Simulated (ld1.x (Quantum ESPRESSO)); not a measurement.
**LDA (PZ) PAW dataset for P, scalar-relativistic all-electron reference.**

* Element: phosphorus
* Generator: ld1.x (Quantum ESPRESSO) 7.5
* Type: PAW
* Functional: LDA (PZ)
* Relativity: scalar-relativistic
* Frozen core: [Ne]
* Valence charge: 5
* Reference configuration: 3s2 3p2 (charge +1)
* Partial waves: 3s (bound): rcut 1.10, rcutus 1.35 bohr; 3s channel at -1 Ry: rcut 1.10, rcutus 1.35 bohr; 3p (bound): rcut 1.20, rcutus 1.65 bohr; 3p channel at 0.1 Ry: rcut 1.20, rcutus 1.65 bohr; 3d channel at 0.05 Ry: rcut 1.30, rcutus 1.70 bohr; 3d channel at 1.9 Ry: rcut 1.30, rcutus 1.70 bohr
* Local potential: all-electron potential smoothed inside 1.15 bohr (lloc = -1)
* Core correction: Bessel-smoothed model core inside 1.20 bohr
* Augmentation charge: GAUSS, radius 1.10 bohr

(1) Does this generation succeed?

## Answers

(1) No. ld1.x (Quantum ESPRESSO) 7.5 stopped with "new_paw_hamiltonian: negative rho": the spherical valence density built from the smooth waves and the augmentation charge turned negative at some radius.

Cost: the run behind this lasted 0.72 s of wall time on one thread (processor not recorded).
